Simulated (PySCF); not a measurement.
## A ladder of Hamiltonians for Th⁸⁸⁺ (thorium, charge +88)

Occupied: 1s1/2. Hartree-Fock calculated with PySCF 2.14 in an uncontracted even-tempered set (18 s from 29 bohr⁻², ratio 2.3; 16 p from 35 bohr⁻², ratio 2.3), Gaussian nucleus throughout. NR is non-relativistic, sf-X2C the spin-free one-electron X2C Hamiltonian, X2C adds the bare one-electron spin-orbit term, X2C-SNSO screens it by Boettger's factors, DC is four-component Dirac-Coulomb, and the Gaunt and Breit terms are added at first order (total energies over the DC spinors, levels after relaxing the spinors in that mean field). QED terms are absent. Levels marked empty are virtual spinors of this ion.

```csv
Hamiltonian,E (hartree)
NR,-8042.8658
sf-X2C,-9149.4947
X2C,-9149.4947
X2C-SNSO,-9149.4947
DC,-9155.5814
DC+Gaunt,-9144.3486
DC+Breit,-9144.3486
```

| level (eV) | NR | sf-X2C | X2C | X2C-SNSO | DC | DC+Gaunt | DC+Breit |
| --- | --- | --- | --- | --- | --- | --- | --- |
| 1s1/2 | -108666.6 | -123473.8 | -123473.8 | -123473.8 | -123638.3 | -123334.6 | -123334.6 |
| 2s1/2 (empty) | -26582.1 | -31177.0 | -31177.0 | -31177.0 | -31198.2 | -31162.1 | -31166.6 |
| 2p1/2 (empty) | -26413.8 | -28106.2 | -30967.0 | -30925.4 | -30921.0 | -30846.1 | -30855.6 |
| 2p3/2 (empty) | -26413.8 | -28106.2 | -27100.2 | -27110.4 | -27121.7 | -27088.9 | -27098.4 |
| 3s1/2 (empty) | -11772.0 | -13354.2 | -13354.2 | -13354.2 | -13360.3 | -13350.3 | -13351.6 |

Problem. How large are the two-electron picture-change error of X2C and the Breit correction in the total energy?

Solution. X2C-1e lies 6.0867 hartree above Dirac-Coulomb; Gaunt adds 11.2328 and the full Breit term 11.2328 hartree.

| interval (eV) | X2C | X2C-SNSO | DC | DC+Gaunt | DC+Breit |
| --- | --- | --- | --- | --- | --- |
| 2p3/2 − 2p1/2 | 3867 | 3815 | 3799 | 3757 | 3757 |

Weight of the small component: 1s1/2 0.122, 2s1/2 0.0306, 2p1/2 0.0305, 2p3/2 0.0267, 3s1/2 0.0131.

Koopmans' value for the highest occupied level at DC+Breit: 123334.6 eV, against an ionisation energy of 123091 ± 0.6 eV (theoretical estimate listed by NIST; NIST Atomic Spectra Database, ionization energies); the former lacks relaxation, correlation, QED and recoil.

The whole ladder took 150 s of wall time on 1 thread of Intel(R) Xeon(R) Platinum 8259CL CPU @ 2.50GHz (shared host), launched as `OMP_NUM_THREADS=1 python relrun2.py TASK.json OUT` (a driver that calls PySCF for each Hamiltonian).

Dirac-Coulomb iterations, started from the X2C spinors:

```
with_ssss True, with_gaunt False, with_breit False
light speed = 137.03599967994
init E= -8975.93974357598
cycle= 1 E= -9155.58100609933  delta_E= -180  |g|= 4.66  |ddm|= 0.0838
cycle= 2 E= -9155.58143231393  delta_E= -0.000426  |g|= 0.0075  |ddm|= 0.000241
cycle= 3 E= -9155.58143231691  delta_E= -2.98e-09  |g|= 1.31e-05  |ddm|= 1.1e-06
```
